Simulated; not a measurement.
Two isomers of C4H3F3: A = `C=C(F)C=C(F)F`, B = `FC1=CCC1(F)F`.

Calculated with an electronic-structure code (gas phase, PBE0-D4/def2-TZVP geometries, no zero-point term in ΔE). CCSD(T)/CBS is the MP2 limit (def2-TZVPP, def2-QZVPP) plus CCSD(T) − MP2 in def2-TZVPP, frozen cores. Functionals use def2-TZVPP. B3LYP here is the variant with VWN-RPA as its local correlation; programs differ in this. Each species was taken in one conformer, which may not be the lowest.

Question: Which is lower in electronic energy at CCSD(T)/CBS, and by how much? (Estimate.)

Answer: The calculation gave: A, by 13.9 kJ/mol.

Question: Give E(B) − E(A) in kJ/mol with PBE-D4, HF/def2-TZVPP, PBE0-D4, ωB97M-V, CCSD(T)/def2-TZVPP, B3LYP-D4, MP2/def2-TZVPP. (Best estimate.)

Answer: the program gave: PBE-D4 26.3, HF/def2-TZVPP 25.9, PBE0-D4 14.8, ωB97M-V 15.8, CCSD(T)/def2-TZVPP 16.7, B3LYP-D4 38.4, MP2/def2-TZVPP 12.4. None reverses the order clearly.

Question: Does the order hold for the free energy at 298.15 K (harmonic terms from PBE0-D4)? (Best estimate.)

Answer: the program gave: Yes: G(B) − G(A) = +21.0 kJ/mol, for one conformer each.

Largest T1 diagnostic: 0.013.

In def2-TZVPP, CCSD(T) changes the Hartree–Fock value by −9.1 kJ/mol (the triples alone add +1.8 kJ/mol) and MP2 changes it by −13.5 kJ/mol. At CCSD(T), def2-SVP lies +8.2 kJ/mol from the extrapolated value and def2-TZVPP +2.8 kJ/mol.

Wall times of runs on species here (10 atoms): PBE-D4/def2-TZVPP single point (2 runs), 2.5 to 2.6 s each; B97M-V/def2-TZVPP single point (2 runs), 9.5 to 10 s each; PBE0-D4/def2-TZVP relaxation (2 runs), 25 to 28 s each; CCSD(T)/def2-TZVPP single point (2 runs), 5.5 to 5.6 min each. They ran on 4 threads of Arm Neoverse V1. The hosts were shared with other jobs. The program was a development build.
